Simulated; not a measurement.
An input meant for Si(iPr)H3 (C₃H₁₀Si) (charge 0, singlet).

```yaml
crystal:
  periodic: [false, false, false]
  atoms:
    - {symbol: Si, position_ang: [0.115041, 0.253860, -1.144748]}
    - {symbol: C, position_ang: [0.105095, 0.194625, 0.182133]}
    - {symbol: C, position_ang: [0.586332, -0.516371, 0.559015]}
    - {symbol: C, position_ang: [-0.878695, 0.201791, 0.480111]}
    - {symbol: H, position_ang: [0.405640, 0.880673, 0.404861]}
    - {symbol: H, position_ang: [1.213296, -0.508404, 0.270474]}
    - {symbol: H, position_ang: [0.320801, -1.092236, 0.338033]}
    - {symbol: H, position_ang: [0.596749, -0.600759, 1.331197]}
    - {symbol: H, position_ang: [-0.757201, 0.214739, 1.141913]}
    - {symbol: H, position_ang: [-1.095362, 0.726327, 0.313934]}
    - {symbol: H, position_ang: [-1.084346, -0.396638, 0.342548]}
    - {symbol: H, position_ang: [0.957836, 0.261180, -1.292201]}
    - {symbol: H, position_ang: [-0.360580, 1.105657, -1.288005]}
    - {symbol: H, position_ang: [-0.351921, -0.594522, -1.306842]}
basis:
  gaussian: {orbitals: STO-3G}
hamiltonian: {xc: {name: LC-wPBE}, pseudopotentials: {relativity: none}}
scf: {omitted_lower_state_checks: [starts]}
output: {forces: true}
```

```sh
$ dft run in.yaml --threads 4 --pin off --events-out ev --progress --plain --max-ram 3916MiB
```

It prints (some lines left out):

```
Functional definition: LC-wPBE
440 factors; integrals over basis functions are off by at most 4.4e-5 eV
228 factors; integrals over basis functions are off by at most 8.6e-7 eV
mean field evaluation 1: about -10893.2055 eV, gradient 1.1e1 eV
mean field evaluation 2: about -10893.4647 eV, gradient 2.8e0 eV
mean field evaluation 4: about -10893.4802 eV, gradient 4.4e-1 eV
mean field evaluation 8: about -10893.3911 eV, gradient 1.2e-3 eV
mean field -10893.39107944 eV, -400.3247383636 hartree, gradient 3.1e-5 eV, S^2 0.000000; 0 other end points of the search recorded, 0 dependent functions left out
reference -10893.39107944 eV, -400.3247383637 hartree; 21, 21 occupied and 13, 13 virtual orbitals, 440 factors
Total energy: -10893.39107944 eV, -400.3247383637 hartree
Atom 0 at     0.115041     0.253860    -1.144748 Å, force   -23.639087     3.292435   -19.415844 eV/Å
Atom 1 at     0.105095     0.194625     0.182133 Å, force    -1.374439    54.582052   -29.659300 eV/Å
Atom 2 at     0.586332    -0.516371     0.559015 Å, force    31.418732   -25.072887    49.135959 eV/Å
Atom 3 at    -0.878695     0.201791     0.480111 Å, force    -9.620334   -20.930595     5.764801 eV/Å
Atom 4 at     0.405640     0.880673     0.404861 Å, force    12.103090    26.801825     8.034358 eV/Å
Atom 5 at     1.213296    -0.508404     0.270474 Å, force    53.372152    -2.099515   -19.840824 eV/Å
Atom 6 at     0.320801    -1.092236     0.338033 Å, force   -23.529327   -56.507547   -19.016177 eV/Å
Atom 7 at     0.596749    -0.600759     1.331197 Å, force     1.516637    -3.621045    32.835762 eV/Å
Atom 8 at    -0.757201     0.214739     1.141913 Å, force     5.261572     1.177428    63.583977 eV/Å
Atom 9 at    -1.095362     0.726327     0.313934 Å, force   -42.790898    88.169109   -28.230151 eV/Å
Atom 10 at    -1.084346    -0.396638     0.342548 Å, force   -28.293262   -65.603944   -15.132029 eV/Å
Atom 11 at     0.957836     0.261180    -1.292201 Å, force    57.914804     0.458501   -13.008024 eV/Å
Atom 12 at    -0.360580     1.105657    -1.288005 Å, force   -16.218176    28.506586    -7.170445 eV/Å
Atom 13 at    -0.351921    -0.594522    -1.306842 Å, force   -16.121466   -29.152402    -7.882063 eV/Å
Dipole moment:     0.106843     0.064225    -0.164225 e Å
Checks for a lower state left out: starts
```

In this input the geometry is squeezed to about two thirds of its size. The calculation finished and met its thresholds. The result belongs to that input, not to the species as meant.

LC-ωPBE has ω = 0.4 bohr⁻¹.

Time and hardware: the calculation behind this (14 atoms in its input) took 0.65 s of wall time on 4 threads of Intel Xeon at 2.8 GHz. The host was shared, so the time is rough. The program was a development build.
